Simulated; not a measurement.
Reactions of CH₅B₂N, SMILES `BB1CN1`.

Program: an electronic-structure code. Geometries: PBE0-D4/def2-TZVP. ΔE: electronic, gas phase. CCSD(T)/CBS is the MP2 limit (def2-TZVPP, def2-QZVPP) plus CCSD(T) − MP2 in def2-TZVPP, frozen cores. This one scheme is used for every species. Functionals use def2-TZVPP. B3LYP here is the variant with VWN-RPA as its local correlation; programs differ in this. One conformer a species, not always the lowest.

```json
{"reaction": "`BB1CN1` + `C=C(O)OC` → `B1CN1` + `B/C=C(/O)OC`", "CCSD(T)/CBS(def2) (kJ/mol)": "-29"}
{"reaction": "`BB1CN1` → `BBC=N`", "CCSD(T)/CBS(def2) (kJ/mol)": "?"}
{"reaction": "`BB1CN1` + H₂ → `B1CN1` + BH₃", "CCSD(T)/CBS(def2) (kJ/mol)": "-14"}
{"reaction": "`BB1CN1` + `CCN` → `BNCC` + `B1CN1`", "CCSD(T)/CBS(def2) (kJ/mol)": "-158"}
{"reaction": "`BB1CN1` + SiH₄ → `[SiH3]B1CN1` + BH₃", "CCSD(T)/CBS(def2) (kJ/mol)": "7"}
{"reaction": "`BB1CN1` + `C=CCN` → `BNCC=C` + `B1CN1`", "CCSD(T)/CBS(def2) (kJ/mol)": "?"}
```

Q: Fill in the missing values. (Estimate.)

A: the program gave: `BB1CN1` → `BBC=N`: +68.5 kJ/mol; `BB1CN1` + `C=CCN` → `BNCC=C` + `B1CN1`: -164.1 kJ/mol.

Largest T1 diagnostic: 0.015, for `BBC=N`.

Wall times of runs on species here (2 to 13 atoms): PBE0-D4/def2-TZVPP single point (13 runs), 0.05 to 4.2 s each; PBE0-D4/def2-TZVP vibrational analysis (11 runs), 0.15 s to 2.9 min each. They ran on 2 to 4 threads of various Arm Neoverse and Intel Xeon processors (where recorded). Some hosts were shared, so the times are rough. The program was a development build.
